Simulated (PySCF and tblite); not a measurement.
Values are calculated unless marked as measured or tabulated.
System: C5H9NO, numbered as in [CH3:1][N:2]([CH3:3])/[CH:4]=[CH:5]\[CH:6]=[O:7].

Motion: rotation about the C4–C5 bond (torsion N2–C4–C5–C6 from 0° to 178°, rising). GFN2-xTB gives an electronic barrier of 34.9 kcal/mol and a reaction energy of -2.5 kcal/mol.

Q: What does PBE0/pcSseg-1 + D3(BJ) give on GFN2-xTB geometries?

A: A barrier of 35.7 kcal/mol, 0.7 above the tight-binding barrier (from unrounded values), a reaction energy of -3.7 kcal/mol and, with GFN2-xTB thermal terms, ΔG‡(298 K) = 33.3 kcal/mol and k = 4.5×10⁻¹² s⁻¹ (2 equivalent paths).

Programs: tblite and PySCF.

Run time: the calculation behind this (16 atoms in its input) needed 59 s (wall time) on one thread of Arm Neoverse V2, with a peak memory of 0.86 GiB. The host was shared with other jobs, which can slow a run.
